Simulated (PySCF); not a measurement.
The aim was a calculation of C3H7Si, charge +1, singlet, at a GFN2-xTB geometry (a state made from the parent by changing its charge) with WB97X/6-31G, TDA run with PySCF.

PySCF was given this input:
```python
from pyscf import gto, scf, dft, tdscf

mol = gto.M(
    atom='''
C     0.10356918   -1.24085052    0.52503153
C     1.21828014   -0.19107057    0.22537892
Si   -0.08537657    1.02288691   -0.43280626
C    -1.16365139   -0.46343032    0.05155500
H     0.05519672   -1.49141152    1.58048250
H     0.24949851   -2.15910723   -0.03586660
H     1.96268013   -0.53539793   -0.49213124
H     1.77010871    0.12635156    1.10982334
H    -0.19682549    2.35814373   -0.99778320
H    -1.89357284   -0.29256870    0.84246239
H    -1.70100141   -0.95431819   -0.75949220
''',
    basis='6-31g',
    charge=1,
    verbose=3,
)

mf = dft.RKS(mol)
mf.xc = 'wb97x'
mf.kernel()
td = mf.TDA()
td.nstates = 5
td.max_cycle = 1
td.kernel()
td.analyze()
```

It wrote (shortened):

```
converged SCF energy = -407.580514317605
TD-SCF states [0, 1, 2, 3, 4] not converged.
Excitation energies (eV)
[4.19911994 4.7685964  5.78942995 6.05654721 7.72187282]

** Singlet excitation energies and oscillator strengths **
Excited State   1:      4.19912 eV    295.26 nm  f=0.0000
Excited State   2:      4.76860 eV    260.00 nm  f=0.0208
Excited State   3:      5.78943 eV    214.16 nm  f=0.0000
Excited State   4:      6.05655 eV    204.71 nm  f=0.0772
Excited State   5:      7.72187 eV    160.56 nm  f=0.2241
```

Problem. Why isn't this the intended calculation, and what should change?

Solution. td.max_cycle is too small. The run doesn't converge: `TD-SCF states [0, 1, 2, 3, 4] not converged.`. Mend: leave the default.
```diff
 td.nstates = 5
-td.max_cycle = 1
 td.kernel()
```
In the mended run the TDA states converge to 4.08, 4.59, 5.75, 5.86 and 7.39 eV; the SCF energy, -407.58051 Eh, is unchanged.
